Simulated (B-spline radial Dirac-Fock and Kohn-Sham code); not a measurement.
Scattering functions of Ra²⁹⁺

System: the Ra²⁹⁺ ion in the configuration 1s2 2s2 2p6 3s2 3p6 3d10 4s2 4p6 4d10 4f13.

These are calculated numbers from an atomic code on a B-spline grid; the model is relativistic Hartree-Fock (Dirac-Fock) wave functions, averaged over the configuration. f₀ is the Fourier transform of the spherical electron density, S the Waller-Hartree incoherent function, and s = sin θ/λ. The electron scattering factor follows from the Mott-Bethe formula f_e = 0.023934 Å⁻¹·(Z − f₀)/s².

```tsv
s (Å⁻¹)	f₀	S	f_e (Å)
0	59.000	0.000	–
0.1	58.615	0.274	70.330
0.11	58.534	0.331	58.283
0.13	58.351	0.461	41.989
0.16	58.022	0.694	28.028
0.18	57.766	0.874	22.334
0.22	57.170	1.291	15.245
0.25	56.653	1.651	12.004
0.3	55.665	2.333	8.599
0.35	54.531	3.106	6.539
0.41	52.998	4.136	4.984
0.49	50.709	5.644	3.717
0.57	48.208	7.254	2.931
0.67	44.892	9.340	2.298
0.79	40.813	11.850	1.810
0.93	36.173	14.680	1.434
1.09	31.321	17.702	1.142
1.29	26.233	21.138	0.888
1.51	21.993	24.541	0.693
1.78	18.458	28.298	0.525
2.09	15.922	32.134	0.395
2.46	13.927	36.041	0.293
2.89	12.048	39.669	0.218
```

f₀ starts at the number of electrons, 59, and has fallen to half at s ≈ 1.16 Å⁻¹. The sum of ⟨r²⟩ over the electrons is 5.251 bohr². For an ion f_e diverges as s goes to zero, because of the net charge.
